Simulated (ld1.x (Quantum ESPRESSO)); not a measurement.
## Plane-wave convergence, RRKJ potential for U

```
Element                 : U
Generator               : ld1.x (Quantum ESPRESSO) 7.5
Type                    : norm-conserving RRKJ (Kleinman–Bylander form)
Functional              : PBE
Relativity              : scalar-relativistic
Frozen core             : [Xe] 4f14 5d10
Valence charge          : 14
Reference configuration : 5f3 6s2 6p6 6d1 7s1.5 7p0 (charge +0.5)
Partial waves           : 6s (bound): rc 1.75 bohr; 6p (bound): rc 2.45 bohr; 5f (bound): rc 1.50 bohr; 6d (bound): rc 2.55 bohr
Local potential         : the d channel
Core correction         : a·sin(br)/r model core inside 1.10 bohr
rho0                    : 0.02
```

Occupied shells without a wave of their own: 7s. They enter only through the test configuration that unscreens the potential, and ld1.x also counts them in the model core charge.

The pseudo-atom Hamiltonian at the reference potential is diagonalised in spherical Bessel functions j_l(qr) that vanish at 20 bohr, with q² up to the cutoff. All-electron valence levels (Ry): 6s -3.7309, 7s -0.4913, 6p -1.9216, 7p -0.2319, 5f -0.4578, 6d -0.3668.

Question: How do the lowest levels (Ry) of each channel move with the cutoff, and are there ghosts?

Answer:

```
cutoff (Ry)     s #1     s #2     s #3     p #1     p #2     f #1    f #2     d #1     d #2  Σ f·Δε (mRy)
          8  -3.3199  -0.5086  -0.1063  -1.8973  -0.2319   0.0114  0.1022  -0.3631  -0.0425        2396.6
         18  -3.6556  -0.5177  -0.1071  -1.9178  -0.2339   0.0111  0.1007  -0.3666  -0.0430        1584.1
         35  -3.6868  -0.5187  -0.1072  -1.9216  -0.2342   0.0078  0.0819  -0.3668  -0.0430        1486.9
         50  -3.7266  -0.5196  -0.1073  -1.9216  -0.2343  -0.2457  0.0149  -0.3668  -0.0430         645.5
         80  -3.7308  -0.5196  -0.1073  -1.9217  -0.2343  -0.4556  0.0137  -0.3668  -0.0430           7.4
        120  -3.7310  -0.5196  -0.1073  -1.9217  -0.2343  -0.4578  0.0137  -0.3668  -0.0430           0.2
        400  -3.7310  -0.5196  -0.1073  -1.9217  -0.2343  -0.4578  0.0137  -0.3668  -0.0430           0.0
```

Result: no extra level below or beside the all-electron valence levels (s, p, f, d tested); 10 mRy is reached at 80 Ry and 1 mRy at 100 Ry.

The potential misses its own reference levels by up to 0.4 eV. ld1.x takes every shell without a wave as core, so the model core holds the 7s electrons as well and exchange and correlation see them twice. This cancels in the reference configuration, but the file is broken for other ones, and its errors say nothing about a proper core correction. Its largest configuration-test error is -1115 meV.

Timing: the run behind this took 2.6 s on one thread (processor not recorded).
